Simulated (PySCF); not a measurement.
Order these species by their calculated properties.

Species are written as SMILES; each is one conformer at its optimised geometry, gas phase, non-relativistic unless stated; the electronic structure was computed with PySCF and density fitting.

The conformers computed, where there is a choice (atom-mapped SMILES and torsion angles):
- `[CH3:1][CH2:2][P@:3]([CH3:4])(=[O:5])[C:6]([CH3:7])([CH3:8])[CH3:9]`: C1–C2–P3–C4 72°, C2–P3–C6–C7 -174°
- `[CH2:1]=[CH:2][CH2:3][C@@H:4]([F:5])[S:6](=[O:7])(=[O:8])[Cl:9]`: C1–C2–C3–C4 102°, C2–C3–C4–F5 -65°, C3–C4–S6–O7 -86°
- `[CH2:1]=[CH:2][O:3][SiH2:4][CH:5]([CH3:6])[CH3:7]`: C1–C2–O3–Si4 -179°, C2–O3–Si4–C5 180°, O3–Si4–C5–C6 -176°
- `[CH3:1][C@@H:2]1[C@H:3]([CH3:4])[P:5]1[n:6]1[cH:7][cH:8][cH:9][cH:10]1`: C3–P5–N6–C7 120°
- `[CH3:1][c:2]1[cH:3][cH:4][cH:5][p:6][c:7]1[N:8]([CH3:9])[CH3:10]`: P6–C7–N8–C9 -112°
- `[CH3:1][c:2]1[cH:3][p:4][c:5]([CH:6]([CH3:7])[CH3:8])[cH:9][n:10]1`: P4–C5–C6–C7 64°
- `[SiH3:1][S:2][c:3]1[cH:4][cH:5][o:6][n:7]1`: Si1–S2–C3–C4 180°
- `[CH3:1][C:2](=[O:3])[O:4][C@@H:5]1[C@H:6]2[C@@H:7]([F:8])[C@@H:9]12`: C1–C2–O4–C5 -179°, C2–O4–C5–C6 -143°
- `[CH3:1][O:2][CH2:3][C@@H:4]([CH2:5][C:6]#[N:7])[O:8][CH3:9]`: C1–O2–C3–C4 -175°, O2–C3–C4–C5 62°, C3–C4–C5–C6 60°, C3–C4–O8–C9 75°

The conformers of `O[Si]1(O[SiH3])SC[SiH2]CS1` aren't listed.

Question: Rank by smallest rotational constant, lowest first (GFN2-xTB).
A. `C[C@H]1P([C@H]1C)n1cccc1`
B. `c1c[nH]nn1`
C. `C=CC[C@@H](F)S(=O)(=O)Cl`
D. `Cc1cccpc1N(C)C`
E. `CC[P@](C)(=O)C(C)(C)C`
F. `CC([SiH2]OC=C)C`

Answer: A (0.630 GHz), D (0.722 GHz), C (0.775 GHz), F (0.894 GHz), E (0.974 GHz), B (5.082 GHz).

Give the two extremes of that set in cm⁻¹.

`C[C@@H]1[C@H](C)P1n1cccc1`: 0.0210 cm⁻¹; `c1c[nH]nn1`: 0.1695 cm⁻¹.

Question: Rank by HOMO energy, lowest first (PBE0/pcSseg-1 at GFN2-xTB geometries).
A. `[SiH3]SC1=NOC=C1`
B. `Cc1cpc(C(C)C)cn1`
C. `O[Si]1(O[SiH3])SC[SiH2]CS1`
D. `O(C(C)=O)[C@H]1[C@H]2[C@@H]1[C@H]2F`
E. `C=CC[C@@H](F)S(=O)(=O)Cl`

Answer: E (-8.09 eV), D (-7.99 eV), B (-7.20 eV), A (-7.03 eV), C (-6.43 eV).

Give the two extremes of that set in hartree.

`C=CC[C@@H](F)S(=O)(=O)Cl`: -0.297 Eh; `O[Si]1(O[SiH3])SC[SiH2]CS1`: -0.236 Eh.

Question: Rank by dipole moment, lowest first (PBE0/pcSseg-1 at GFN2-xTB geometries).
A. `COC[C@@H](CC#N)OC`
B. `C=CO[SiH2]C(C)C`
C. `c1(C)cccpc1N(C)C`
D. `C=CC[C@@H](F)S(=O)(=O)Cl`
E. `C[C@@H]1[C@H](C)P1N1C=CC=C1`
F. `CC(=O)O[C@@H]1[C@H]2[C@@H](F)[C@@H]12`
G. `n1[nH]ccn1`

Answer: B (0.79 D), C (1.73 D), E (2.38 D), D (3.64 D), F (4.08 D), G (4.46 D), A (4.68 D).

Give the two extremes of that set in atomic units.

`C=CO[SiH2]C(C)C`: 0.31 au; `COC[C@@H](CC#N)OC`: 1.84 au.

Question: Rank by HOMO–LUMO gap, lowest first (PBE0/pcSseg-1 at GFN2-xTB geometries).
A. `O[Si]1(O[SiH3])SC[SiH2]CS1`
B. `c1c[nH]nn1`
C. `COC[C@@H](CC#N)OC`
D. `CC[P@@](=O)(C)C(C)(C)C`

Answer: A (6.30 eV), B (7.64 eV), D (8.28 eV), C (8.58 eV).

Run times: 11 timed runs behind this (PBE0/pcSseg-1 NMR shielding; inputs of 8 to 26 atoms) took 4.7 s to 2.2 min of wall time each (median 60 s), on one thread of various AMD EPYC and Arm Neoverse processors (where recorded). Some hosts were shared with other jobs, which can slow a run.
